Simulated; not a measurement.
All-electron atom: Lv I in [Rn] 5f14 6d10 7s2 7p4 (a chosen configuration; the ground configuration is not known). Method: Dirac Kohn-Sham, OLYP, spin-unpolarised, spherical densities, finite nucleus; open shells fill j = l - 1/2 first; Fermi nuclear charge, rms radius 6.12 fm (estimated from 0.836 A^(1/3) + 0.57 fm); computed with a radial shooting solver on a logarithmic mesh with Libxc functionals.

Normalised radial functions P(r) = r R(r) (large component), r in bohr:

r	6d3/2
0.0009719	0.0001
0.00115	0.0002
0.001349	0.0003
0.001583	0.0004
0.001873	0.0005
0.002198	0.0007
0.002579	0.0010
0.003027	0.0014
0.003581	0.0020
0.004202	0.0028
0.004931	0.0039
0.005833	0.0056
0.006845	0.0080
0.008033	0.0113
0.009427	0.0160
0.01115	0.0229
0.01309	0.0320
0.01536	0.0444
0.01817	0.0619
0.02132	0.0835
0.02502	0.1107
0.02936	0.1432
0.03473	0.1818
0.04075	0.2195
0.04782	0.2524
0.05657	0.2724
0.06639	0.2665
0.07791	0.2251
0.09143	0.1413
0.1082	0.0099
0.1269	-0.1390
0.1489	-0.2769
0.1762	-0.3607
0.2068	-0.3383
0.2426	-0.1975
0.2847	0.0383
0.3368	0.3116
0.3953	0.4950
0.4638	0.5156
0.5487	0.3267
0.6439	-0.0113
0.7556	-0.4061
0.8867	-0.7482
1.049	-0.9628
1.231	-1.0008
1.445	-0.9015
1.709	-0.7098
2.005	-0.5049
2.353	-0.3225
2.762	-0.1844
3.267	-0.0902
3.834	-0.0399
4.499	-0.0153
5.322	-0.0046
6.245	-0.0012
7.329	-0.0003
8.6	0.0000
10.17	0.0000
11.94	0.0000

6d3/2: eigenvalue -28.183 eV, 3 radial nodes at r = 0.109, 0.278, 0.641 bohr, <r> = 1.36 bohr, 90 % of the charge inside 1.99 bohr.

Run time: the run behind this took 0.22 s of wall time on one thread (processor not recorded).
